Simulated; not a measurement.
All-electron atom: the neptunium ion Np30+ in [Kr] 4d10 4f14 5s2 5p1.

Calculated with a radial shooting solver on a logarithmic mesh with Libxc functionals: non-relativistic Kohn-Sham, TPSS, spin-polarised, spherical densities, point nucleus; open shells are filled with parallel spins first (spin-orbit coupling, left out, can overturn this in heavy ions); meta-GGA in the generalised Kohn-Sham scheme; relativity is left out, which matters for an element this heavy.

Energy parts (hartree):
total: -25945.3873
kinetic: 25941.4768
electron-nucleus: -59537.7022
Hartree: 8060.4148
exchange-correlation: -409.5767

Orbitals (lengths in bohr, moments of r in powers of bohr; <r^-3> diverges for s and p1/2):
orbital  occ.  eigenvalue (hartree)  <r^-3>
1s up       1             -3808.993       -
1s down     1             -3808.981       -
2s up       1             -687.4710       -
2s down     1             -687.4666       -
2p up       3             -666.2956   29110
2p down     3             -666.2866   29110
3s up       1             -196.2445       -
3s down     1             -196.2387       -
3p up       3             -185.9003    6625
3p down     3             -185.8920    6624
3d up       5             -166.6835    1208
3d down     5             -166.6750    1208
4s up       1             -71.32717       -
4s down     1             -71.31251       -
4p up       3             -66.50473    1757
4p down     3             -66.48825    1758
4d up       5             -57.55175   296.7
4d down     5             -57.53371   296.9
4f up       7             -45.19502   78.17
4f down     7             -45.17657   78.25
5s up       1             -35.25725       -
5s down     1             -35.11638       -
5p up       1             -33.15277   570.9
5p down     0             -33.01422   572.0

The highest occupied level is 5p up at -902.13 eV. The density falls to 0.001 e/bohr^3 at r = 1.43 bohr. The electron density at the nucleus is 5.812e+05 e/bohr^3. Spin moment in Bohr magnetons: 1. The spin density at the nucleus is -1.423 e/bohr^3 (1s -0.397, 2s 0.211, 3s 0.384, 4s -0.062, 5s -1.559). For comparison, the ionisation energy in NIST's Atomic Spectra Database is 1020 eV (theoretical). In exact Kohn-Sham theory the highest level is minus the ionisation energy; the functional's error, spin-orbit coupling or QED terms that a run lacks, the filling of open shells and the uncertainty of a tabulated value can all part the two. Virial ratio -V/T = 2.00015. Summed over all electrons, <r^2> = 6.318 bohr^2, which gives a Langevin (diamagnetic) susceptibility term of -5 x 10^-6 cm^3/mol.

The calculation behind this took 0.22 s of wall time on one thread (processor not recorded).
